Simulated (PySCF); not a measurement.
From one molecule to another.

First species: SiH2Me(NHEt), C3H11NSi.
SMILES: `C(N[SiH2]C)C`

Second species: NbS(SMe)3, C3H9NbS4 (singlet state).
Bonds: Nb1–S2, Nb1–S3, Nb1–S8, Nb1–S13, S3–C4, S8–C9, S13–C14. Hydrogens: H5, H6, H7 on C4; H10, H11, H12 on C9; H15, H16, H17 on C14.

Levels: wB97X-D/def2-SVPD for HOMO energy, LUMO energy, HOMO–LUMO gap and static isotropic polarisability; TDDFT wB97X-D/def2-SVPD for lowest singlet excitation; TDA wB97X-D/def2-SVPD for lowest triplet excitation (Tamm–Dancoff). Geometries: PBE0-D3(BJ)/def2-SVP. Each species is one conformer at its optimised geometry, gas phase (atoms past krypton carry core potentials, spin–orbit coupling is left out); the electronic structure was computed with PySCF and density fitting.

Values for the first species:

```
HOMO energy                              : -8.49 eV
LUMO energy                              : 2.29 eV
HOMO–LUMO gap                            : 10.78 eV
Lowest singlet excitation                : 6.30 eV
Lowest triplet excitation (Tamm–Dancoff) : 6.09 eV
Static isotropic polarisability          : 74.1 au
```

Q: Estimate the same properties for the second species, and the change in each.

A: 
```json
{"property": "HOMO energy", "first": "-8.49 eV", "second": "-8.84 eV", "second less first": "-0.35 eV"}
{"property": "LUMO energy", "first": "2.29 eV", "second": "-1.02 eV", "second less first": "-3.31 eV"}
{"property": "HOMO–LUMO gap", "first": "10.78 eV", "second": "7.82 eV", "second less first": "-2.96 eV"}
{"property": "lowest singlet excitation", "first": "6.30 eV", "second": "3.44 eV", "second less first": "-2.86 eV"}
{"property": "lowest triplet excitation (Tamm–Dancoff)", "first": "6.09 eV", "second": "3.07 eV", "second less first": "-3.02 eV"}
{"property": "static isotropic polarisability", "first": "74.1 au", "second": "173.8 au", "second less first": "+99.7 au"}
```

On the first: The polarisability is 10.98 Å³ as a volume (1 au = 0.148185 Å³), or 1.48 au for each of the 50 electrons. S1 lies 4.48 eV below the HOMO–LUMO gap; its leading configuration is HOMO→LUMO, weight 0.56.

On the second: In wavenumbers S1 is 27700 cm⁻¹ (1 eV = 8065.54 cm⁻¹). The vertical singlet–triplet gap S1 − T1 is 0.37 eV (TDDFT singlet less Tamm–Dancoff triplet; S1: HOMO→LUMO, weight 0.76; T1: HOMO→LUMO, weight 0.74). Atoms past krypton carry effective core potentials; spin–orbit coupling is left out.

Timing: of two timed runs behind this (TDDFT wB97X-D/def2-SVPD; inputs of 16 to 17 atoms), the shorter needed 51 s of wall time and the longer 3.8 min, on one thread of Arm Neoverse V1. The hosts were shared with other jobs, which can slow a run.
